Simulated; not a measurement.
Reactions of F₂H₆N₂OSi₂, SMILES `N[SiH](O)[Si](N)(F)F`.

Isolated molecules relaxed with PBE0-D4/def2-TZVP; ΔE leaves out vibrations. CCSD(T)/CBS adds triple-zeta CCSD(T) − MP2 to the extrapolated MP2 energy (def2 sets, frozen cores). This one scheme is used for every species. Functionals use def2-TZVPP. def2 core potentials past Kr. For Br, Ge, Sn outer-core shells are correlated without core-valence functions, which leaves a few kJ/mol of doubt a bond. Scalar relativity is left out up to krypton. One conformer a species, not always the lowest.

```
                                                                                           reaction  ωB97M-V (kJ/mol)  r2SCAN-D4 (kJ/mol)  PBE-D4 (kJ/mol)
                                      `N[SiH](O)[Si](N)(F)F` + CH₃OH → `CO[SiH](N)O` + `N[SiH](F)F`              -138                -133             -107
   `N[SiH](O)[Si](N)(F)F` + `N[SiH2]O[SiH](N)Cl` → `N[SiH2][Si](N)(F)F` + `N[Si@H](Cl)O[Si@@H](N)O`               -10                 -12               -7
`N[SiH](O)[Si](N)(F)F` + `N[SiH2][CH2][GeH2][NH2]` → `[NH2][GeH2][SiH](N)O` + `N[SiH2]C[Si](N)(F)F`               -52                 -49              -42
                        `N[SiH](O)[Si](N)(F)F` + `N[SiH2]CO` → `N[SiH2]C[Si](N)(F)F` + `N[SiH](O)O`              -277                -272             -240
                                                 `N[SiH](O)[Si](N)(F)F` → `N[Si](N)(F)F` + `O[SiH]`               144                 170              166
                         `N[SiH](O)[Si](N)(F)F` + `[OH][SnH3]` → `N[SiH](O)[SnH3]` + `N[Si](O)(F)F`              -138                -137             -120
                                         `N[SiH](O)[Si](N)(F)F` + H₂S → `N[SiH](O)S` + `N[SiH](F)F`               -88                 -85              -70
                                        `N[SiH](O)[Si](N)(F)F` + HBr → `N[SiH](O)Br` + `N[SiH](F)F`              -130                -125             -107
 `N[SiH](O)[Si](N)(F)F` + `N[SiH2][NH][GeH2][NH2]` → `N[SiH2]N[SiH](N)O` + `[NH2][GeH2][Si](N)(F)F`               -87                 -87              -81
                                                   `N[SiH](O)[Si](N)(F)F` → `F[Si]F` + `N[SiH](N)O`               114                 148              136
```

Q: Give the CCSD(T)/CBS values in the same order. (An estimate is asked.)

A: the program gave: -138, -12, -45, -277, 152, -137, -88, -131, -83, 127 kJ/mol.

Largest T1 diagnostic: 0.016, for `O[SiH]`.

Wall times of runs on species here (2 to 15 atoms): PBE-D4/def2-TZVPP single point (26 runs), 0.2 to 11 s each on 2 to 4 threads, plus one NVIDIA H100 GPU for 10 of the runs; r2SCAN-D4/def2-TZVPP single point (26 runs), 0.45 to 16 s each on 2 to 4 threads, plus one NVIDIA H100 GPU for 10 of the runs; CCSD(T)/def2-TZVPP single point (26 runs), 0.3 s to 7.9 min each on 2 to 4 threads, plus one NVIDIA H100 GPU for 12 of the runs; PBE0-D4/def2-TZVP vibrational analysis (15 runs), 2.9 s to 6.4 min each on 2 to 4 threads. They ran on various AMD EPYC, Arm Neoverse and Intel Xeon processors (where recorded). Some hosts and some GPUs were shared with other jobs. The program was a development build.
